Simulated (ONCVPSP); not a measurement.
# Scattering properties, ONCV potential for hydrogen (H)

- Element: H (Z = 1)
- Generator: ONCVPSP 4.0.1
- Type: optimised norm-conserving Vanderbilt (ONCV)
- Functional: PBE
- Relativity: scalar-relativistic
- Frozen core: none
- Valence charge: 1
- Reference configuration: 1s1
- Partial waves: 1s: rc 1.40 bohr, ncon 4, nbas 8, qcut 6.5 1/bohr, 2 projectors, debl 1.05 Ha; p scattering state at 0.3 Ha: rc 1.35 bohr, ncon 4, nbas 9, qcut 6.1 1/bohr, 2 projectors, debl 3.1 Ha
- Local potential: polynomial inside 1.30 bohr (lpopt 5, dvloc0 0 Ha)
- Core correction: none

The phase is arctan(r·R′/R) of the radial function R(r), unwrapped; energies in Ha, scanned from -2 to 5 Ha. A pole is an energy at which the radial function vanishes at the test radius. The pseudo phase is shifted by a multiple of π to meet the all-electron one at the reference energy, and phase errors are pseudo minus all-electron; the curves can meet again beyond the range given. Levels narrower than the energy grid can be missing from the lists of poles.

```json
{"channel": "s", "radius (bohr)": "1.42", "reference energy (Ha)": "-0.24", "poles, all-electron": "0.88", "poles, pseudo": "0.88", "unbroken range about the reference energy with phases within 0.05 rad": "the whole range", "phase error 1 Ha above the reference energy (rad)": "+0.000"}
{"channel": "p", "radius (bohr)": "1.37", "reference energy (Ha)": "0.30", "poles, all-electron": "4.30", "poles, pseudo": "4.30", "unbroken range about the reference energy with phases within 0.05 rad": "the whole range", "phase error 1 Ha above the reference energy (rad)": "+0.000"}
```

Phases in the p channel:

| E (Ha) | all-electron | pseudo |
| --- | --- | --- |
| -1.98 | 1.089 | 1.089 |
| -1.62 | 1.037 | 1.037 |
| -1.26 | 0.969 | 0.969 |
| -0.90 | 0.877 | 0.877 |
| -0.54 | 0.748 | 0.748 |
| -0.18 | 0.561 | 0.561 |
| 0.18 | 0.291 | 0.291 |
| 0.54 | -0.069 | -0.069 |
| 0.90 | -0.453 | -0.453 |
| 1.26 | -0.771 | -0.771 |
| 1.62 | -0.998 | -0.998 |
| 1.98 | -1.154 | -1.154 |
| 2.34 | -1.266 | -1.266 |
| 2.70 | -1.349 | -1.349 |
| 3.06 | -1.414 | -1.414 |
| 3.42 | -1.467 | -1.467 |
| 3.78 | -1.512 | -1.512 |
| 4.14 | -1.553 | -1.553 |
| 4.50 | -1.591 | -1.591 |
| 4.86 | -1.629 | -1.629 |

Timing: the ONCVPSP run behind this took 1.8 s (wall time) on one thread (processor not recorded).
